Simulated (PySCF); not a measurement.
These 8 structures share the formula C10H18. The calculation used PBE0-D3(BJ)/def2-SVP geometry optimisation, gas phase (PySCF). One conformer each; no zero-point energy, no entropy. No frequencies were run at this level. Point groups hold within 0.08 Å.

Question: Rank from lowest to highest electronic energy at this level (kcal/mol).
A. `[CH3:1][C@@H:2]1[CH2:3][CH2:4][C@H:5]([CH:6]2[CH2:7][CH2:8][CH2:9]2)[CH2:10]1` with C4–C5–C6–C7 71°, C1–C2–C3–C4 -167°, C2–C3–C4–C5 37°, C3–C4–C5–C6 106°, C5–C6–C7–C8 142°
B. `[CH3:1][C:2]([CH3:3])([CH3:4])[C@@H:5]1[CH2:6][C@@H:7]1[CH:8]1[CH2:9][CH2:10]1` with C6–C7–C8–C9 10°
C. `[CH2:1]1[CH2:2][CH2:3][C:4]2([CH2:5][CH2:6]1)[CH2:7][CH2:8][CH2:9][CH2:10]2` with C6–C1–C2–C3 -55°, C1–C2–C3–C4 56°, C2–C3–C4–C5 -54°, C3–C4–C5–C6 54° (spiro[4.5]decane)
D. `[CH3:1][CH2:2][CH2:3][C@H:4]1[CH2:5][CH2:6][C:7]2([CH2:8][CH2:9]2)[CH2:10]1` with C1–C2–C3–C4 -179°, C2–C3–C4–C5 178°, C3–C4–C5–C6 167°, C4–C5–C6–C7 -34°, C5–C6–C7–C8 -130°, C6–C7–C8–C9 -109°
E. `[CH3:1][C@@H:2]1[CH2:3][CH2:4][C@@H:5]2[CH2:6][CH2:7][CH2:8][C@H:9]2[CH2:10]1` with C1–C2–C3–C4 -74°, C2–C3–C4–C5 -54°, C3–C4–C5–C6 175°, C4–C5–C6–C7 -160°
F. `[CH2:1]1[CH2:2][CH2:3][C@H:4]2[CH2:5][CH2:6][CH2:7][CH2:8][C@@H:9]2[CH2:10]1` with C10–C1–C2–C3 -55°, C1–C2–C3–C4 55°, C2–C3–C4–C5 180°, C3–C4–C5–C6 180°
G. `[CH3:1][CH2:2][CH2:3][C@@H:4]1[CH2:5][C@H:6]1[CH:7]1[CH2:8][CH2:9][CH2:10]1` with C1–C2–C3–C4 179°, C2–C3–C4–C5 -85°, C5–C6–C7–C8 -92°, C3–C4–C5–C6 -111°, C4–C5–C6–C7 -110°, C6–C7–C8–C9 -142°, C7–C8–C9–C10 19°
H. `[CH3:1][C:2]([CH3:3])([CH3:4])/[CH:5]=[CH:6]\[CH:7]1[CH2:8][CH2:9][CH2:10]1` with C5–C6–C7–C8 131°, C6–C7–C8–C9 141°, C7–C8–C9–C10 -20°, C8–C9–C10–C7 20°, C6–C7–C10–C9 -141°

Answer: F (0.0), C (8.4), E (8.4), A (32.9), D (34.9), G (53.6), H (55.3), B (58.5).

As drawn, the highest has a three-membered ring and a quaternary carbon, which the lowest lacks. Neighbours under 2.5 kcal/mol apart (C1CCC2(CC1)CCCC2 and C[C@@H]1CC[C@@H]2CCC[C@H]2C1; C[C@@H]1CC[C@H](C2CCC2)C1 and CCC[C@H]1CCC2(CC2)C1; CCC[C@@H]1C[C@H]1C1CCC1 and CC(C)(C)/C=C\C1CCC1) can change places with a better method, another conformer or zero-point energy.

```
                      SMILES      E (Eh)  E rel (kcal/mol)  dipole (D)  point group       A, B, C (MHz)
     C1CC[C@H]2CCCC[C@@H]2C1  -391.21278               0.0        0.00          C2h   2438, 1019, 771.6
            C1CCC2(CC1)CCCC2  -391.19942               8.4        0.07           C1  2527, 967.2, 904.1
C[C@@H]1CC[C@@H]2CCC[C@H]2C1  -391.19937               8.4        0.11           C1  2383, 998.3, 825.1
   C[C@@H]1CC[C@H](C2CCC2)C1  -391.16043              32.9        0.16           C1  3032, 708.4, 624.3
        CCC[C@H]1CCC2(CC2)C1  -391.15722              34.9        0.24           C1  2948, 628.9, 560.4
     CCC[C@@H]1C[C@H]1C1CCC1  -391.12736              53.6        0.13           C1  4015, 482.7, 453.0
         CC(C)(C)/C=C\C1CCC1  -391.12462              55.3        0.23      near Cs  2802, 647.4, 639.1
CC(C)(C)[C@@H]1C[C@@H]1C1CC1  -391.11960              58.5        0.10           C1  2368, 841.5, 789.9
```

Timing: 8 timed runs behind this (PBE0-D3(BJ)/def2-SVP geometry optimisation; inputs of 28 atoms) needed 2.3 to 8.6 min of wall time each (median 4.5 min), on one thread of Arm Neoverse V1 or Intel Xeon 6975P-C (where recorded). Some hosts were shared, so the times are rough.
